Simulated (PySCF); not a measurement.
## Cost of excited-state runs on `C[C](C)(C)[GaH][Cl]`, C4H10ClGa

Atom-mapped SMILES (the numbers label the heavy atoms): `[CH3:1][C:2]([CH3:3])([CH3:4])[GaH:5][Cl:6]` (H(Xn): hydrogen on atom n).

PySCF with density fitting, on 1 thread of an Intel Xeon Platinum 8488C, shared host. Command: `OMP_NUM_THREADS=1 python excited_run.py task.json out`

How long does each of these runs take, and how much memory?
- magnetisability and related constants, B3LYP/cc-pVDZ; grid level 1; SCF tolerance 1e-08 Eh
- magnetisability and related constants, B97-2/pcSseg-1; isotopologues
- magnetisability and related constants, PBE0/pcseg-1; IEF-PCM acetone; level shift 0.3 Eh


| run | level | basis functions | wall time | peak memory (GiB) |
| --- | --- | --- | --- | --- |
| magnetisability and related constants | B3LYP/cc-pVDZ | 151 | 19 s | 0.77 |
| magnetisability and related constants | B97-2/pcSseg-1 | 183 | 38 s | 0.88 |
| magnetisability and related constants | PBE0/pcseg-1 | 151 | 32 s | 0.92 |

Times from a shared host are rough.
